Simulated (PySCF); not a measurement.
Match the calculated data to a structure.

| technique | computed result |
| --- | --- |
| 1H NMR | chemical shifts (computed TMS as zero) by class: 4.88 (1 H), 4.85 (1 H), 3.31 (1 H), 2.31 (2 H), 1.83 (3 H), 0.92 (3 H) ppm [GIAO B3LYP/pcSseg-1] |
| Triplet | lowest triplet excitation (Tamm–Dancoff): 4.25 eV [TDA wB97X-D/def2-SVPD] |
| UV, first state | lowest singlet excitation: 6.07 eV (204 nm, f = 0.092) [TDDFT wB97X-D/def2-SVPD] |
| Polarisability | 95.1 au [wB97X-D/def2-SVPD] |
| 13C NMR | chemical shifts (computed TMS as zero) by class: 153.7 (1 C), 116.8 (1 C), 38.7 (1 C), 25.0 (1 C), 6.8 (1 C) ppm [GIAO B3LYP/pcSseg-1] |
| Dipole | 0.56 D [wB97X-D/def2-SVPD] |
| Valence photoelectron | vertical ionisation energy: 8.53 eV [ΔSCF wB97X-D/def2-SVPD] |
| Rotational structure | rotational constants A, B, C: 3.771, 1.426, 1.200 GHz [PBE0-D3(BJ)/def2-SVP] |

Gas-phase values; electronic properties from PySCF, density fitting. Levels stand in brackets. One conformer (not necessarily the lowest) at the PBE0-D3(BJ)/def2-SVP geometry, without solvent, vibrations or thermal averaging. Relativistic effects, spin–orbit coupling among them, are left out although an element past zinc is present. NMR classes are plain means over equivalent atoms (diastereotopic ones count apart unless rotation or inversion swaps them), as if these changed places fast.

**Question.** Which candidate is it?
A. `C=CCC[AsH]C`
B. `C1C[C@H]2C[C@@H]12`
C. `C=C(C)C[AsH]C`

**Answer.** C. It is `C=C(C)C[AsH]C`. Numbering: `[CH2:1]=[C:2]([CH3:3])[CH2:4][AsH:5][CH3:6]`. 5 carbons fall into 5 classes; from least to most shielded: fully substituted alkene carbon [C2] (153.7 ppm), terminal =CH2 carbon [C1] (116.8 ppm), allylic carbon [C4] (38.7 ppm), allylic carbon [C3] (25.0 ppm), methyl carbon [C6] (6.8 ppm). Hydrogen classes from least to most shielded: 1 H on a terminal =CH2 carbon, C1 (4.88 ppm), 1 H on a terminal =CH2 carbon, C1 (4.85 ppm), 1 H on an arsenic bonded to 2 C and H, As5 (3.31 ppm), 2 H on an allylic carbon, C4 (2.31 ppm), 3 H on an allylic carbon, C3 (1.83 ppm), 3 H on a methyl carbon, C6 (0.92 ppm). The first electron is taken from the HOMO, whose largest Löwdin shares are 0.40 on the arsenic bonded to 2 C and H, 0.16 on the terminal =CH2 carbon, 0.12 on an allylic carbon and 0.10 on the fully substituted alkene carbon. The optimised geometry has point group C1 and is an asymmetric top. NMR values of atoms bound to As lack the spin–orbit term that these neighbours bring.

The others, at the same levels:
- `C=CCC[AsH]C` fails: its computed 13C shifts are 150.0 (1 C), 121.7 (1 C), 38.7 (1 C), 33.1 (1 C), 7.5 (1 C) ppm, 1H shifts are 6.35 (1 H), 5.22 (1 H), 5.12 (1 H), 3.11 (1 H), 2.28 (2 H), 1.56 (2 H), 0.95 (3 H) ppm and vertical ionisation energy is 8.85 eV (against 8.53 eV).
- `C1C[C@H]2C[C@@H]12` fails: it has 8 hydrogens where the 1H data count 11; its computed lowest singlet excitation is 7.59 eV (163 nm, f = 0.003) (against 6.07 eV), vertical ionisation energy is 9.53 eV (against 8.53 eV) and lowest triplet excitation (Tamm–Dancoff) is 7.50 eV (against 4.25 eV).

Each candidate is one conformer, not necessarily the lowest. Dipoles, sizes and rotational constants follow the conformer. The torsions of the flexible species, by atom-mapped SMILES:
- `[CH2:1]=[C:2]([CH3:3])[CH2:4][AsH:5][CH3:6]`: C1–C2–C4–As5 104°, C2–C4–As5–C6 -76°
- `[CH2:1]=[CH:2][CH2:3][CH2:4][AsH:5][CH3:6]`: C1–C2–C3–C4 115°, C2–C3–C4–As5 62°, C3–C4–As5–C6 167°

Wall times: B3LYP/pcSseg-1 NMR shielding (2 runs, 17 atoms), 21 to 22 s each; PBE0-D3(BJ)/def2-SVP geometry optimisation (17 atoms), 71 s; TDDFT wB97X-D/def2-SVPD (3 runs, 13 to 17 atoms), 33 s to 2.5 min each. They ran on one thread (processor not recorded). The times give a sense of scale, and aren't a controlled comparison.
